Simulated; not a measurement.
Results at the PBE0-D4/def2-TZVP geometry: size of the dipole moment (B3LYP/def2-TZVPP) 1.56 D; LUMO energy (ωB97M-V/def2-TZVPP) 0.57 eV; HOMO energy (PBE/def2-TZVPP) -6.50 eV.

Each molecule was computed in one conformer, which needn't be the lowest.

(1) Which molecule gave them?
A. `CBP`
B. `C[SiH2][CH2][AlH][SH]`
C. `C[SiH]1CO1`
D. `CC[SiH]([AlH2])S`

## Answers

(1) B. The others give `C[SiH]1CO1`: 2.34, 1.84, -6.09; `CC[SiH]([AlH2])S`: 2.03, 1.11, -5.65; `CBP`: 0.89, 0.68, -6.21.

B3LYP here is the variant with VWN-RPA as its local correlation; programs differ in this.

Wall-clock times of runs on species here: PBE0-D4/def2-TZVP vibrational analysis (2 runs), 62 s to 2.3 min each. They ran on 2 threads of Arm Neoverse V2 or Intel Xeon Platinum 8375C. Shared hosts; development build.
